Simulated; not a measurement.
Values are calculated unless marked as measured or tabulated.
Valence configurations of Md I (all share [Rn]). Code: a radial shooting solver on a logarithmic mesh with Libxc functionals. Model: Dirac Kohn-Sham, PBE, spin-unpolarised, spherical densities, finite nucleus; open shells are shared between the two j in proportion to 2j + 1; Fermi nuclear charge, rms radius 5.89 fm (estimated from 0.836 A^(1/3) + 0.57 fm). Energies are relative to 5f13 7s2; eigenvalues in eV.

valence,E (eV),e(5f5/2),e(5f7/2),e(6d3/2),e(6d5/2),e(7p1/2)
5f13.5 7s1.5,-0.078,-3.956,-1.873,-,-,-
5f13 7s2,0.000,-6.472,-4.333,-,-,-
5f13 7s1.5 7p0.5,1.640,-7.459,-5.319,-,-,-1.771
5f13 6d0.5 7s1.5,1.828,-6.609,-4.470,-0.801,-0.455,-
5f12.5 6d0.5 7s2,2.899,-9.055,-6.860,-1.343,-0.846,-
5f13 7s1 7p1,3.369,-8.369,-6.226,-,-,-2.191
5f13 6d1 7s1,3.654,-6.715,-4.576,-0.932,-0.583,-
5f12 6d1 7s2,6.744,-11.458,-9.208,-1.928,-1.310,-
5f12 7s2 7p1,7.488,-14.041,-11.786,-,-,-2.686

NIST lists [Rn] 5f13 7s2 as the ground configuration; this level of theory puts 5f13.5 7s1.5 lower, by 0.078 eV. The energies are those of spherical spin-averaged densities, not of single terms. No valid solution was reached for [Rn] 5f14 7s1.

Time and hardware: 10 timed runs behind this (1 unconverged or failed) lasted 0.2 to 2.1 s of wall time each (median 0.21 s), on one thread of Arm Neoverse V2. The hosts were shared, so the times are rough.
